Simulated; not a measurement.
CH13FSi4, closed shell: a relaxation.

Input (in.yaml):

```yaml
crystal:
  periodic: [false, false, false]
  atoms:
    - {symbol: Si, position_ang: [-0.140879, -0.319538, -0.004833]}
    - {symbol: Si, position_ang: [2.185278, 0.492750, -0.283939]}
    - {symbol: Si, position_ang: [-0.717913, 1.832866, -0.732553]}
    - {symbol: Si, position_ang: [-1.283461, -0.374505, 2.043637]}
    - {symbol: C, position_ang: [-0.703283, -1.520573, -1.326556]}
    - {symbol: H, position_ang: [1.485971, -1.158013, 0.643146]}
    - {symbol: F, position_ang: [1.087480, -1.892338, 0.914432]}
    - {symbol: H, position_ang: [2.188407, 0.578554, -1.755916]}
    - {symbol: H, position_ang: [2.068004, 1.816172, 0.349096]}
    - {symbol: H, position_ang: [3.538304, -0.040800, 0.097122]}
    - {symbol: H, position_ang: [-2.139718, 1.750137, -1.170898]}
    - {symbol: H, position_ang: [0.113080, 2.356216, -1.870873]}
    - {symbol: H, position_ang: [-0.614121, 2.785309, 0.431659]}
    - {symbol: H, position_ang: [-2.506716, 0.462586, 1.911596]}
    - {symbol: H, position_ang: [-1.680655, -1.742555, 2.477091]}
    - {symbol: H, position_ang: [-0.416855, 0.239620, 3.103379]}
    - {symbol: H, position_ang: [-1.654475, -1.183977, -1.722260]}
    - {symbol: H, position_ang: [0.013807, -1.541557, -2.156874]}
    - {symbol: H, position_ang: [-0.822254, -2.540553, -0.946456]}
basis:
  gaussian: {orbitals: def2-TZVP}
hamiltonian: {xc: pbe0, dispersion: d4}
relax: {f_tol: 0.005, max_steps: 200}
```

Run by:

```bash
dft run in.yaml --threads 4 --pin off --events-out ev --progress --plain --max-ram 66560MiB --backend cuda --devices 0, --max-vram 37GiB
```

The run's output:

```
Functional definition: PBE0
  name "PBE0"
  cite "Adamo & Barone, J. Chem. Phys. 110, 6158 (1999) doi:10.1063/1.478522"
  cite "Perdew, Burke & Ernzerhof, Phys. Rev. Lett. 77, 3865 (1996) doi:10.1103/PhysRevLett.77.3865"
  parent pbe
  parameter a = 0.25
  parameter kappa = 0.804
  parameter beta = 0.06672455060314922
  exchange = (1 - a)*pbe_x(kappa = kappa, mu = beta*pi^2/3) + a*exact_x
  correlation = pbe_c(beta = beta)
1980 factors; their error is unknown
mean field evaluation 1: about -35453.9463 eV, gradient 5.4e1 eV
mean field evaluation 2: about -35451.1885 eV, gradient 6.3e1 eV
mean field evaluation 4: about -35459.9791 eV, gradient 3.1e0 eV
mean field evaluation 8: about -35459.9955 eV, gradient 3.3e-2 eV
mean field evaluation 16: about -35460.1320 eV, gradient 8.8e-5 eV
mean field -35460.13196639 eV, -1303.1358140242 hartree, gradient 2.1e-5 eV, S^2 0.000000; 0 other end points of the search recorded, 0 dependent functions left out
the calculation of the forces begins
reference -35460.13201167 eV, -1303.1358156883 hartree; 42, 42 occupied and 246, 246 virtual orbitals, 1980 factors
relax step   1: F+E_penalty+E_count = -35460.62512563 eV  Δ(F+E_penalty+E_count) = +0.000e0 eV  max|allowed force component| = 5.784e0 eV/Å  Δτ_max = 0.0000 Å  (28 SCF iters, accepted)
relax step   2: F+E_penalty+E_count = -35461.29565447 eV  Δ(F+E_penalty+E_count) = -6.705e-1 eV  max|allowed force component| = 1.181e0 eV/Å  Δτ_max = 0.1947 Å  (30 SCF iters, accepted)
relax step   3: F+E_penalty+E_count = -35461.66072485 eV  Δ(F+E_penalty+E_count) = -3.651e-1 eV  max|allowed force component| = 1.258e0 eV/Å  Δτ_max = 0.1949 Å  (30 SCF iters, accepted)
relax step   4: F+E_penalty+E_count = -35461.85012394 eV  Δ(F+E_penalty+E_count) = -1.894e-1 eV  max|allowed force component| = 1.135e0 eV/Å  Δτ_max = 0.1963 Å  (29 SCF iters, accepted)
relax step   5: F+E_penalty+E_count = -35461.98782690 eV  Δ(F+E_penalty+E_count) = -1.377e-1 eV  max|allowed force component| = 7.841e-1 eV/Å  Δτ_max = 0.2000 Å  (29 SCF iters, accepted)
relax step   6: F+E_penalty+E_count = -35462.06652778 eV  Δ(F+E_penalty+E_count) = -7.870e-2 eV  max|allowed force component| = 5.918e-1 eV/Å  Δτ_max = 0.1915 Å  (29 SCF iters, accepted)
relax step   7: F+E_penalty+E_count = -35462.11477608 eV  Δ(F+E_penalty+E_count) = -4.825e-2 eV  max|allowed force component| = 6.411e-1 eV/Å  Δτ_max = 0.1944 Å  (29 SCF iters, accepted)
relax step   8: F+E_penalty+E_count = -35462.13462644 eV  Δ(F+E_penalty+E_count) = -1.985e-2 eV  max|allowed force component| = 4.299e-1 eV/Å  Δτ_max = 0.1935 Å  (29 SCF iters, accepted)
relax step   9: F+E_penalty+E_count = -35462.09327599 eV  Δ(F+E_penalty+E_count) = +4.135e-2 eV  max|allowed force component| = 1.598e0 eV/Å  Δτ_max = 0.1666 Å  (29 SCF iters, rejected (line search))
relax step  10: F+E_penalty+E_count = -35462.15934880 eV  Δ(F+E_penalty+E_count) = -2.472e-2 eV  max|allowed force component| = 3.711e-1 eV/Å  Δτ_max = 0.0809 Å  (30 SCF iters, accepted)
relax step  11: F+E_penalty+E_count = -35462.17301003 eV  Δ(F+E_penalty+E_count) = -1.366e-2 eV  max|allowed force component| = 9.029e-2 eV/Å  Δτ_max = 0.1000 Å  (30 SCF iters, accepted)
relax step  12: F+E_penalty+E_count = -35462.17557321 eV  Δ(F+E_penalty+E_count) = -2.563e-3 eV  max|allowed force component| = 5.270e-2 eV/Å  Δτ_max = 0.0864 Å  (30 SCF iters, accepted)
relax step  13: F+E_penalty+E_count = -35462.17718007 eV  Δ(F+E_penalty+E_count) = -1.607e-3 eV  max|allowed force component| = 1.743e-1 eV/Å  Δτ_max = 0.0901 Å  (30 SCF iters, accepted)
relax step  14: F+E_penalty+E_count = -35462.17406770 eV  Δ(F+E_penalty+E_count) = +3.112e-3 eV  max|allowed force component| = 5.355e-1 eV/Å  Δτ_max = 0.0814 Å  (30 SCF iters, rejected (line search))
relax step  15: F+E_penalty+E_count = -35462.17953226 eV  Δ(F+E_penalty+E_count) = -2.352e-3 eV  max|allowed force component| = 5.828e-2 eV/Å  Δτ_max = 0.0407 Å  (30 SCF iters, accepted)
relax step  16: F+E_penalty+E_count = -35462.18101708 eV  Δ(F+E_penalty+E_count) = -1.485e-3 eV  max|allowed force component| = 2.866e-2 eV/Å  Δτ_max = 0.0614 Å  (30 SCF iters, accepted)
relax step  17: F+E_penalty+E_count = -35462.18168219 eV  Δ(F+E_penalty+E_count) = -6.651e-4 eV  max|allowed force component| = 2.247e-2 eV/Å  Δτ_max = 0.0289 Å  (31 SCF iters, accepted)
relax step  18: F+E_penalty+E_count = -35462.18177573 eV  Δ(F+E_penalty+E_count) = -9.354e-5 eV  max|allowed force component| = 6.253e-2 eV/Å  Δτ_max = 0.0204 Å  (31 SCF iters, accepted)
relax step  19: F+E_penalty+E_count = -35462.18180245 eV  Δ(F+E_penalty+E_count) = -2.672e-5 eV  max|allowed force component| = 6.167e-2 eV/Å  Δτ_max = 0.0012 Å  (22 SCF iters, accepted)
relax step  20: F+E_penalty+E_count = -35462.18256342 eV  Δ(F+E_penalty+E_count) = -7.610e-4 eV  max|allowed force component| = 2.191e-2 eV/Å  Δτ_max = 0.0509 Å  (30 SCF iters, accepted)
relax step  21: F+E_penalty+E_count = -35462.18284311 eV  Δ(F+E_penalty+E_count) = -2.797e-4 eV  max|allowed force component| = 3.157e-2 eV/Å  Δτ_max = 0.0361 Å  (30 SCF iters, accepted)
relax step  22: F+E_penalty+E_count = -35462.18323544 eV  Δ(F+E_penalty+E_count) = -3.923e-4 eV  max|allowed force component| = 3.859e-2 eV/Å  Δτ_max = 0.0264 Å  (30 SCF iters, accepted)
relax step  23: F+E_penalty+E_count = -35462.18382369 eV  Δ(F+E_penalty+E_count) = -5.882e-4 eV  max|allowed force component| = 5.191e-2 eV/Å  Δτ_max = 0.0481 Å  (30 SCF iters, accepted)
relax step  24: F+E_penalty+E_count = -35462.18438968 eV  Δ(F+E_penalty+E_count) = -5.660e-4 eV  max|allowed force component| = 8.008e-2 eV/Å  Δτ_max = 0.0646 Å  (30 SCF iters, accepted)
relax step  25: F+E_penalty+E_count = -35462.18482061 eV  Δ(F+E_penalty+E_count) = -4.309e-4 eV  max|allowed force component| = 1.037e-1 eV/Å  Δτ_max = 0.0593 Å  (30 SCF iters, accepted)
relax step  26: F+E_penalty+E_count = -35462.18558899 eV  Δ(F+E_penalty+E_count) = -7.684e-4 eV  max|allowed force component| = 1.962e-1 eV/Å  Δτ_max = 0.0443 Å  (30 SCF iters, accepted)
relax step  27: F+E_penalty+E_count = -35462.18690263 eV  Δ(F+E_penalty+E_count) = -1.314e-3 eV  max|allowed force component| = 1.450e-1 eV/Å  Δτ_max = 0.0372 Å  (30 SCF iters, accepted)
relax step  28: F+E_penalty+E_count = -35462.18810933 eV  Δ(F+E_penalty+E_count) = -1.207e-3 eV  max|allowed force component| = 2.494e-1 eV/Å  Δτ_max = 0.1518 Å  (28 SCF iters, accepted)
relax step  29: F+E_penalty+E_count = -35462.19068466 eV  Δ(F+E_penalty+E_count) = -2.575e-3 eV  max|allowed force component| = 2.049e-1 eV/Å  Δτ_max = 0.0425 Å  (31 SCF iters, accepted)
relax step  30: F+E_penalty+E_count = -35462.19109381 eV  Δ(F+E_penalty+E_count) = -4.091e-4 eV  max|allowed force component| = 1.308e-1 eV/Å  Δτ_max = 0.0324 Å  (31 SCF iters, accepted)
relax step  31: F+E_penalty+E_count = -35462.19203541 eV  Δ(F+E_penalty+E_count) = -9.416e-4 eV  max|allowed force component| = 2.695e-1 eV/Å  Δτ_max = 0.0730 Å  (31 SCF iters, accepted)
relax step  32: F+E_penalty+E_count = -35462.19380007 eV  Δ(F+E_penalty+E_count) = -1.765e-3 eV  max|allowed force component| = 1.459e-1 eV/Å  Δτ_max = 0.0323 Å  (30 SCF iters, accepted)
relax step  33: F+E_penalty+E_count = -35462.18216660 eV  Δ(F+E_penalty+E_count) = +1.163e-2 eV  max|allowed force component| = 2.989e-1 eV/Å  Δτ_max = 0.0891 Å  (30 SCF iters, rejected (line search))
relax step  34: F+E_penalty+E_count = -35462.19579339 eV  Δ(F+E_penalty+E_count) = -1.993e-3 eV  max|allowed force component| = 6.029e-2 eV/Å  Δτ_max = 0.0445 Å  (30 SCF iters, accepted)
relax step  35: F+E_penalty+E_count = -35462.19786122 eV  Δ(F+E_penalty+E_count) = -2.068e-3 eV  max|allowed force component| = 4.876e-2 eV/Å  Δτ_max = 0.0976 Å  (29 SCF iters, accepted)
relax step  36: F+E_penalty+E_count = -35462.19802196 eV  Δ(F+E_penalty+E_count) = -1.607e-4 eV  max|allowed force component| = 1.323e-1 eV/Å  Δτ_max = 0.0855 Å  (30 SCF iters, accepted)
relax step  37: F+E_penalty+E_count = -35462.19922122 eV  Δ(F+E_penalty+E_count) = -1.199e-3 eV  max|allowed force component| = 5.399e-2 eV/Å  Δτ_max = 0.0199 Å  (31 SCF iters, accepted)
relax step  38: F+E_penalty+E_count = -35462.19954263 eV  Δ(F+E_penalty+E_count) = -3.214e-4 eV  max|allowed force component| = 5.462e-2 eV/Å  Δτ_max = 0.0448 Å  (30 SCF iters, accepted)
relax step  39: F+E_penalty+E_count = -35462.20018222 eV  Δ(F+E_penalty+E_count) = -6.396e-4 eV  max|allowed force component| = 4.988e-2 eV/Å  Δτ_max = 0.0323 Å  (30 SCF iters, accepted)
relax step  40: F+E_penalty+E_count = -35462.20004943 eV  Δ(F+E_penalty+E_count) = +1.328e-4 eV  max|allowed force component| = 1.431e-1 eV/Å  Δτ_max = 0.0360 Å  (30 SCF iters, rejected (line search))
relax step  41: F+E_penalty+E_count = -35462.20061845 eV  Δ(F+E_penalty+E_count) = -4.362e-4 eV  max|allowed force component| = 3.190e-2 eV/Å  Δτ_max = 0.0180 Å  (31 SCF iters, accepted)
relax step  42: F+E_penalty+E_count = -35462.20091423 eV  Δ(F+E_penalty+E_count) = -2.958e-4 eV  max|allowed force component| = 4.825e-2 eV/Å  Δτ_max = 0.0594 Å  (30 SCF iters, accepted)
relax step  43: F+E_penalty+E_count = -35462.20101324 eV  Δ(F+E_penalty+E_count) = -9.901e-5 eV  max|allowed force component| = 4.152e-2 eV/Å  Δτ_max = 0.0088 Å  (31 SCF iters, accepted)
relax step  44: F+E_penalty+E_count = -35462.20111546 eV  Δ(F+E_penalty+E_count) = -1.022e-4 eV  max|allowed force component| = 2.714e-2 eV/Å  Δτ_max = 0.0123 Å  (31 SCF iters, accepted)
relax step  45: F+E_penalty+E_count = -35462.20120473 eV  Δ(F+E_penalty+E_count) = -8.927e-5 eV  max|allowed force component| = 1.116e-2 eV/Å  Δτ_max = 0.0242 Å  (31 SCF iters, accepted)
relax step  46: F+E_penalty+E_count = -35462.20127353 eV  Δ(F+E_penalty+E_count) = -6.880e-5 eV  max|allowed force component| = 7.877e-3 eV/Å  Δτ_max = 0.0305 Å  (30 SCF iters, accepted)
relax step  47: F+E_penalty+E_count = -35462.20129151 eV  Δ(F+E_penalty+E_count) = -1.798e-5 eV  max|allowed force component| = 7.535e-3 eV/Å  Δτ_max = 0.0133 Å  (31 SCF iters, accepted)
relax step  48: F+E_penalty+E_count = -35462.20131497 eV  Δ(F+E_penalty+E_count) = -2.346e-5 eV  max|allowed force component| = 4.423e-3 eV/Å  Δτ_max = 0.0071 Å  (32 SCF iters, accepted)
relax step  49: F+E_penalty+E_count = -35462.20133491 eV  Δ(F+E_penalty+E_count) = -1.995e-5 eV  max|allowed force component| = 7.365e-3 eV/Å  Δτ_max = 0.0088 Å  (24 SCF iters, accepted)
relax step  50: F+E_penalty+E_count = -35462.20134288 eV  Δ(F+E_penalty+E_count) = -7.962e-6 eV  max|allowed force component| = 1.121e-2 eV/Å  Δτ_max = 0.0087 Å  (23 SCF iters, accepted)
relax step  51: F+E_penalty+E_count = -35462.20134810 eV  Δ(F+E_penalty+E_count) = -5.223e-6 eV  max|allowed force component| = 9.088e-3 eV/Å  Δτ_max = 0.0020 Å  (22 SCF iters, accepted)
relax step  52: F+E_penalty+E_count = -35462.20135151 eV  Δ(F+E_penalty+E_count) = -3.408e-6 eV  max|allowed force component| = 4.606e-3 eV/Å  Δτ_max = 0.0017 Å  (23 SCF iters, accepted)
Total energy: -35462.20139781 eV, -1303.2118642260 hartree
Atom 0 at    -0.269915     0.145269    -0.201231 Å, force    -0.000481    -0.001072    -0.001619 eV/Å
Atom 1 at     2.047602     0.420898    -0.029320 Å, force     0.000609    -0.001533     0.000723 eV/Å
Atom 2 at    -1.091123     2.180217    -1.014217 Å, force    -0.000894    -0.000697    -0.000130 eV/Å
Atom 3 at    -1.083135    -0.146649     1.973255 Å, force     0.000862     0.000545    -0.001944 eV/Å
Atom 4 at    -0.718378    -1.290645    -1.336562 Å, force    -0.000929     0.002688     0.001000 eV/Å
Atom 5 at     1.922044    -2.241787     0.748756 Å, force    -0.003006    -0.004606    -0.000603 eV/Å
Atom 6 at     1.441965    -3.033850     0.681043 Å, force     0.003018     0.004415     0.000499 eV/Å
Atom 7 at     2.711210     0.519547    -1.357102 Å, force    -0.000348     0.000411     0.000589 eV/Å
Atom 8 at     2.384179     1.623981     0.776483 Å, force    -0.000122    -0.000026    -0.000075 eV/Å
Atom 9 at     2.700861    -0.733191     0.677084 Å, force     0.000357     0.000242    -0.000337 eV/Å
Atom 10 at    -2.576562     2.143375    -1.109832 Å, force    -0.000670     0.000317    -0.000004 eV/Å
Atom 11 at    -0.543042     2.468019    -2.368899 Å, force     0.000056    -0.000192    -0.000256 eV/Å
Atom 12 at    -0.700772     3.288315    -0.101260 Å, force     0.000278     0.000230     0.000410 eV/Å
Atom 13 at    -2.558460    -0.344910     1.952651 Å, force    -0.000430     0.000008     0.000377 eV/Å
Atom 14 at    -0.451398    -1.324906     2.625682 Å, force    -0.000208     0.000041     0.000296 eV/Å
Atom 15 at    -0.779402     1.066360     2.780577 Å, force     0.000033     0.000329     0.000893 eV/Å
Atom 16 at    -1.803914    -1.384967    -1.412932 Å, force     0.001013     0.000519     0.000098 eV/Å
Atom 17 at    -0.317554    -1.129521    -2.339596 Å, force     0.000011    -0.000161    -0.000124 eV/Å
Atom 18 at    -0.314204    -2.225753    -0.944580 Å, force     0.000852    -0.001458     0.000207 eV/Å
Dipole moment:     0.021044     0.237467    -0.149791 e Å

[the SCF lines of later steps are left out]
```

The lines “mean field evaluation” count trial sets of orbitals through the whole run, from several starts and some on an approximate energy, so they need not fall steadily or lie above the final value.

Hardware: 4 CPU threads of an AMD EPYC 7R13 and a share of one NVIDIA H100, shared host. Wall time 88 s; peak host memory 0.95 GiB.
